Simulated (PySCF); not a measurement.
Two structures of C$_{3}$H$_{8}$Si, singlet, reached by relaxing down either side of one saddle point (PBE0-D4/def2-TZVP). Energies are electronic, without zero-point energy. Computed with PySCF 2.14 with density fitting (its default auxiliary sets; JK sets also for MP2 and CCSD(T)) (basis: def2-TZVPP and def2-QZVPP); correlated methods freeze the cores. Extrapolation: Hartree–Fock as exp(−7.88 √X), correlation as X^−2.97. First:

```xyz
12
angstrom
Si -1.1647 0.1620 1.1153
C -0.5266 -1.4329 0.3802
H -1.6999 1.0599 0.0543
H -2.2628 -0.1023 2.0853
H -0.0830 0.8924 1.8312
C 1.3706 1.6028 -1.3261
C 2.0935 0.7380 -1.7301
H -0.1240 -2.0849 1.1583
H -1.3256 -1.9706 -0.1348
H 0.2668 -1.2216 -0.3390
H 0.7270 2.3716 -0.9666
H 2.7390 -0.0286 -2.0904
```

Second:

```
atom    x (Å)    y (Å)    z (Å)
 Si1  -0.9773  -0.1140   1.2595
  C2  -0.3433  -0.8430  -0.3536
  H3  -1.5989   1.2201   1.0435
  H4  -2.0069  -1.0305   1.8198
  H5   0.1164   0.0325   2.2570
  C6   1.2584   1.0708  -0.6980
  C7   0.7080  -0.0712  -1.0861
  H8   0.0268  -1.8548  -0.1403
  H9  -1.2083  -0.9997  -1.0117
 H10   0.9784   1.5656   0.2274
 H11   2.0183   1.5600  -1.2959
 H12   1.0407  -0.5084  -2.0266
```

(1) Which bonds change from the first to the second?

(2) Give the saddle point's structure and its height above each. (An estimate is asked for; the value comes from the calculation.)

The search had been set up for a insertion of a multiple bond into an element–hydrogen or element–carbon bond (the π bond opens) (forming Si1–C6, C2–C7, breaking Si1–C2); from that guess it ended on this step instead.

T1 diagnostic: at most 0.017.

Results:

(1) CH₆Si ([CH3][SiH3]) + C₂H₂ (C#C) → C₃H₈Si (C=CC[SiH3]); bonds formed: C2–C7, C6–H10; bonds broken: C2–H10.

(2) The calculation gives: 328.0 kJ/mol above the first and 466.1 kJ/mol above the second (CCSD(T) at an estimated basis limit (MP2 extrapolated from triple and quadruple zeta, plus CCSD(T) − MP2 in triple zeta)).
Si1  (-0.860, 0.446, 0.902)
C2  (-0.086, -1.088, 0.011)
H3  (-1.931, 1.224, 0.206)
H4  (-1.756, -0.443, 1.779)
H5  (-0.082, 1.106, 1.991)
C6  (0.527, 1.181, -0.593)
C7  (1.062, 0.020, -0.955)
H8  (0.288, -1.962, 0.563)
H9  (-0.657, -1.440, -0.845)
H10  (1.202, -0.708, -0.036)
H11  (0.696, 2.058, -1.220)
H12  (1.596, -0.393, -1.804)
(Å)

Labels in which every atom is bracketed show which atoms are joined, not bond orders.

For scale, one of the runs: CCSD(T)/def2-TZVPP, 247 basis functions, launched by `OMP_NUM_THREADS=4 python run.py`. Time: 17 min of wall clock on 4 CPU threads of an Arm Neoverse V2; the host was shared. Peak host memory: 4.7 GiB.
